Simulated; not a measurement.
The nuclear charge of the berkelium ion Bk+ is varied continuously with 96 electrons held in [Rn] 5f9 7s1. Method: Dirac Kohn-Sham, LDA (Slater exchange, Perdew-Wang correlation), spin-unpolarised, spherical densities, finite nucleus; open shells fill j = l - 1/2 first; Fermi nuclear charge, rms radius 5.82 fm (estimated from 0.836 A^(1/3) + 0.57 fm); computed with a radial shooting solver on a logarithmic mesh with Libxc functionals. By the Hellmann-Feynman theorem dE/dZ = E(electron-nucleus)/Z, the electronic potential at the nucleus (averaged over a nucleus of fixed radius).

Z      E (hartree)  E(electron-nucleus)/Z (hartree)   HOMO  e(HOMO) (eV)  <r> HOMO (bohr)
96.5   -31751.6062                         -859.110  5f7/2        -3.611            1.372
96.75  -31966.8993                         -863.237  5f7/2        -6.351            1.318
97     -32183.2254                         -867.375  5f7/2        -9.342            1.275
97.25  -32400.5878                         -871.526  7s1/2       -11.371            3.469
97.5   -32618.9899                         -875.693  7s1/2       -13.307            3.358
97.75  -32838.4356                         -879.875  7s1/2       -15.327            3.258
98     -33058.9289                         -884.074  7s1/2       -17.429            3.167

The central difference of E at Z = 97 is -867.377 hartree, to compare with the third column; the second derivative is -16.6 hartree.

Time and hardware: 7 timed runs behind this took 0.19 to 0.24 s of wall time each (median 0.23 s), on one thread (processor not recorded).
